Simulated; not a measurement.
A set of 12 reactions (group exchange), with CCSD(T)/CBS values in kJ/mol:

| reaction | ΔE |
| --- | --- |
| `BSC(=C)[SiH3]` + `[CH3][GeH2][F]` → `[CH3][GeH]([F])[SiH3]` + `BSC=C` | -10.6 |
| `[CH3][SnH]([OH])[F]` + `CCl` → `[OH][SnH]([F])[CH2]Cl` + CH₄ | 10.6 |
| `OC(=S)[SeH]` + `[NH2][Zn][OH]` → `[OH][Zn][SeH]` + `NC(O)=S` | -144.5 |
| `C[CH2][GeH]([SiH3])[Cl]` + `[OH][InH][Cl]` → `C[CH2][In]([OH])[Cl]` + `[SiH3][GeH2][Cl]` | 16.6 |
| `[CH3][Mg][NH2]` + `OB([SiH3])Cl` → `C[SiH2]B(O)Cl` + `[NH2][MgH]` | -1.3 |
| `C[SiH](Cl)[SiH2]O` + SiH₄ → `O[SiH2][SiH]([SiH3])Cl` + CH₄ | -4.8 |
| `CCC(O)(F)F` + `C[SiH3]` → `C[SiH2]C(O)(F)F` + `CC` | 15.9 |
| `[CH3][Ge]([CH3])([CH3])[CH3]` + `C#N` → `[CH3][Ge]([CH3])([CH3])[C]#N` + CH₄ | -60.8 |
| `[SeH][SiH2][SeH]` + `CC=N` → `CC(=N)[SeH]` + `[SiH3][SeH]` | 86.9 |
| `BSC(=C)[SiH3]` + `C=C=CCl` → `C=C=C([SiH3])Cl` + `BSC=C` | -11.8 |
| `O[SiH2][AsH2]` + `C=CC(Cl)OC` → `C=C[SiH2][AsH2]` + `COC(O)Cl` | 113.9 |
| `PP` + `N[SiH3]` → `N[SiH2]P` + PH₃ | -19.2 |

Isolated molecules relaxed with PBE0-D4/def2-TZVP; ΔE leaves out vibrations. CBS: MP2 limit from def2 TZ/QZ plus the TZ coupled-cluster correction, frozen cores. This one scheme is used for every species. Functionals use def2-TZVPP. Elements past krypton have def2 core potentials. For As, Ge, In, Mg, Se, Sn outer-core shells are correlated without core-valence functions, which leaves a few kJ/mol of doubt a bond. Scalar relativity is left out up to krypton. One conformer a species, not always the lowest.

Problem. Give the mean, mean absolute and largest difference (level minus CCSD(T)/CBS, kJ/mol) for: PBE-D4, r2SCAN-D4, ωB97X-V, ωB97M-V, PBE, HF/def2-TZVPP, MP2/def2-TZVPP, SCS-MP2/def2-TZVPP, CCSD/def2-TZVPP, HF/def2-QZVPP, MP2/def2-QZVPP, HF/CBS(def2), MP2/CBS(def2), CCSD/CBS(def2). (Estimate.)

Solution. The calculation gave: 
```json
{"level": "PBE-D4", "mean": "-4.8", "mean absolute": "6.4", "largest": "-14.2"}
{"level": "r2SCAN-D4", "mean": "-3.6", "mean absolute": "4.2", "largest": "-8.0"}
{"level": "ωB97X-V", "mean": "-2.6", "mean absolute": "3.9", "largest": "-10.5"}
{"level": "ωB97M-V", "mean": "-1.4", "mean absolute": "3.4", "largest": "-9.3"}
{"level": "PBE", "mean": "-5.2", "mean absolute": "6.3", "largest": "-15.0"}
{"level": "HF/def2-TZVPP", "mean": "-3.6", "mean absolute": "11.0", "largest": "-51.8"}
{"level": "MP2/def2-TZVPP", "mean": "1.9", "mean absolute": "4.0", "largest": "16.0"}
{"level": "SCS-MP2/def2-TZVPP", "mean": "1.5", "mean absolute": "4.2", "largest": "13.1"}
{"level": "CCSD/def2-TZVPP", "mean": "-0.2", "mean absolute": "2.4", "largest": "-4.6"}
{"level": "HF/def2-QZVPP", "mean": "-3.5", "mean absolute": "10.8", "largest": "-51.1"}
{"level": "MP2/def2-QZVPP", "mean": "1.9", "mean absolute": "3.2", "largest": "11.5"}
{"level": "HF/CBS(def2)", "mean": "-3.4", "mean absolute": "10.8", "largest": "-51.1"}
{"level": "MP2/CBS(def2)", "mean": "1.8", "mean absolute": "2.9", "largest": "7.8"}
{"level": "CCSD/CBS(def2)", "mean": "-0.2", "mean absolute": "1.8", "largest": "-8.9"}
```

The largest T1 diagnostic in the set is 0.017, for `[NH2][Zn][OH]` (customary mark 0.02).

CCSD(T)/CBS is a level of theory with its own doubt, and the functionals carry their triple-zeta basis error, so these figures describe this set and don't rank the functionals.

Wall times of runs on species here (3 to 17 atoms): PBE-D4/def2-TZVPP single point (44 runs), 0.3 to 8.6 s each on 2 to 4 threads, plus one NVIDIA H100 GPU for 2 of the runs; r2SCAN-D4/def2-TZVPP single point (44 runs), 0.6 to 14 s each on 2 to 4 threads, plus one NVIDIA H100 GPU for 2 of the runs; wB97X-V/def2-TZVPP single point (44 runs), 0.75 to 24 s each on 2 to 4 threads, plus one NVIDIA H100 GPU for 2 of the runs; MP2/def2-QZVPP single point (32 runs), 5.5 to 39 s each on 2 to 4 threads, plus one NVIDIA H100 GPU for 4 of the runs; CCSD(T)/def2-QZVPP single point (9 runs), 3.6 s to 4.8 min each on 2 to 4 threads; PBE0-D4/def2-TZVP vibrational analysis (33 runs), 1.7 s to 6 min each on 2 to 4 threads, plus one NVIDIA H100 GPU for one of the runs. They ran on various AMD EPYC, Arm Neoverse and Intel Xeon processors (where recorded). Some hosts and some GPUs were shared, and the program was a development build.
